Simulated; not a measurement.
## Reading a saddle point

A first-order saddle point of CH8GeO, closed shell, PBE0-D4/def2-TZVP, with one imaginary mode of 1264i cm⁻¹:

```json
{"atom": "Ge1", "x (Å)": "-0.4442", "y (Å)": "-0.2030", "z (Å)": "-0.4301"}
{"atom": "H2", "x (Å)": "1.3600", "y (Å)": "0.2043", "z (Å)": "-0.9583"}
{"atom": "H3", "x (Å)": "-0.4750", "y (Å)": "-1.0886", "z (Å)": "-1.6925"}
{"atom": "H4", "x (Å)": "-1.9301", "y (Å)": "0.2339", "z (Å)": "-0.2299"}
{"atom": "C5", "x (Å)": "0.1677", "y (Å)": "-1.0063", "z (Å)": "1.2292"}
{"atom": "H6", "x (Å)": "0.9366", "y (Å)": "1.2170", "z (Å)": "-0.8790"}
{"atom": "O7", "x (Å)": "0.0075", "y (Å)": "1.7807", "z (Å)": "-0.5127"}
{"atom": "H8", "x (Å)": "-0.6196", "y (Å)": "-1.6325", "z (Å)": "1.6526"}
{"atom": "H9", "x (Å)": "1.0658", "y (Å)": "-1.5974", "z (Å)": "1.0567"}
{"atom": "H10", "x (Å)": "0.3992", "y (Å)": "-0.2093", "z (Å)": "1.9372"}
{"atom": "H11", "x (Å)": "-0.4678", "y (Å)": "2.3013", "z (Å)": "-1.1730"}
```

Basis: def2-TZVPP and def2-QZVPP; cores frozen in the correlated methods. Filled d shells of the heavier atoms are correlated. The def2 sets are not built for correlating such inner shells, so the correlated values are less sure here. Extrapolation: Hartree–Fock as exp(−7.88 √X), correlation as X^−2.97.

Problem. Which contacts change along the imaginary mode, and what lies on either side? (Judge from chemistry; the calculation decides.)

Solution. By the calculation: The step is CH₆Ge ([CH3][GeH3]) + H₂O → CH₆GeO ([CH3][GeH2][OH]) + H₂, with the molecules in contact on both sides. Shortening one way: Ge1–O7, H2–H6; lengthening the same way: Ge1–H2, H6–O7.
```json
{"pair": "Ge1–O7", "one side (Å)": "3.43", "saddle (Å)": "2.04", "other side (Å)": "1.79"}
{"pair": "H2–H6", "one side (Å)": "2.61", "saddle (Å)": "1.10", "other side (Å)": "0.75"}
{"pair": "Ge1–H2", "one side (Å)": "1.54", "saddle (Å)": "1.92", "other side (Å)": "4.32"}
{"pair": "H6–O7", "one side (Å)": "0.96", "saddle (Å)": "1.15", "other side (Å)": "2.53"}
```

Problem. Which side is lower, and how far does the saddle lie above each? (To be estimated.)

Solution. The calculation gives: The side with Ge1–O7, H2–H6 short is lower by 0.49 kcal/mol; the saddle lies 50.52 kcal/mol above it and 50.02 kcal/mol above the other (CCSD(T) at an estimated basis limit (MP2 extrapolated from triple and quadruple zeta, plus CCSD(T) − MP2 in triple zeta); electronic energies).

The T1 diagnostic stays at or below 0.013.

Labels in which every atom is bracketed show which atoms are joined, not bond orders.

For scale, one of the runs: CCSD(T)/def2-TZVPP, 222 basis functions, launched by `dft run in.yaml --threads 4 --pin off --events-out ev --progress --plain --max-ram 9574MiB`. Hardware: 4 CPU threads of an Arm Neoverse V2, shared host. Wall time 74 s; peak host memory 3.6 GiB.
